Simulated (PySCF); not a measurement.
The PySCF input:
```python
from pyscf import gto, scf, dft

mol = gto.Mole()
mol.atom = '''
    B    -0.82450000    0.10850000   -0.01790000
    N     0.82090000   -0.11000000    0.01830000
    H    -1.22580000   -0.63090000   -0.85970000
    H    -0.98570000    1.25740000   -0.28830000
    H    -1.20760000   -0.17230000    1.07380000
    H     1.01810000   -1.06680000    0.28750000
    H     1.21580000    0.53540000    0.69280000
    H     1.18890000    0.07880000   -0.90660000
'''
mol.basis = '6-31g*'
mol.spin = 2
mol.verbose = 4
mol.build()

mf = dft.UKS(mol)
mf.xc = 'camb3lyp'
mf = mf.density_fit(auxbasis='def2-universal-jkfit')
mf.kernel()
```

Question: Give the nuclear repulsion energy at the level PySCF with DF-CAMB3LYP/6-31G*.

Answer: 40.7637 Eh

Question: What is the computed number of basis functions (DF-CAMB3LYP/6-31G*)?

Answer: 40

Question: Give the HOMO energy at the level DF-CAMB3LYP/6-31G*.

Answer: -1.35 eV

Question: Predict the <S^2> from DF-CAMB3LYP/6-31G*.

Answer: 2.007

The input sets a triplet of ammonia borane, which is an excited state: the ground state is a closed-shell singlet. The HOMO is the highest occupied spin-up orbital of this triplet. The SCF passed through slightly lower energies before it converged, so this isn't the lowest triplet solution either.
